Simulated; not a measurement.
Cm V, configuration [Rn] 5f6. Method: scalar-relativistic Kohn-Sham, AM05, spin-polarised, spherical densities, point nucleus; open shells are filled with parallel spins first (spin-orbit coupling, left out, can overturn this in heavy ions); computed with a radial shooting solver on a logarithmic mesh with Libxc functionals.

Normalised radial functions P(r) = r R(r), r in bohr:

```
   r/bohr * 6s down, o 6p down, + 6d up (the largest magnitude, 1.03, reaches the edge; | marks zero, & curves that meet)
 0.002029                             &  *
 0.003201                             &   *
  0.00501                             +o  *
 0.007904                             + o*
  0.01237                             +* o
  0.01952                          *  |+  o
  0.03055                        *    | +  o
   0.0482                          *  | o+
  0.07545                         o   |    &
    0.119                       o     |  +  *
   0.1863                      *  +   |   o
    0.294                       &     |      o
   0.4601                   o         |    +         *
   0.7259                       o    *|        +
    1.136  *                   +      |                  o
    1.793         +  *                |                     o
    2.806               +          *  |      o
    4.427                          +  *o
    6.929                             &
```

6s down: eigenvalue -93.042 eV, 5 radial nodes at r = 0.0142, 0.0590, 0.152, 0.333, 0.714 bohr, <r> = 1.33 bohr, 90 % of the charge inside 1.88 bohr. 6p down: eigenvalue -61.864 eV, 4 radial nodes at r = 0.0562, 0.159, 0.364, 0.814 bohr, <r> = 1.62 bohr, 90 % of the charge inside 2.30 bohr. 6d up (empty): eigenvalue -34.714 eV, 3 radial nodes at r = 0.146, 0.385, 0.965 bohr, <r> = 2.17 bohr, 90 % of the charge inside 3.14 bohr.

The run behind this took 0.43 s on one thread (processor not recorded).
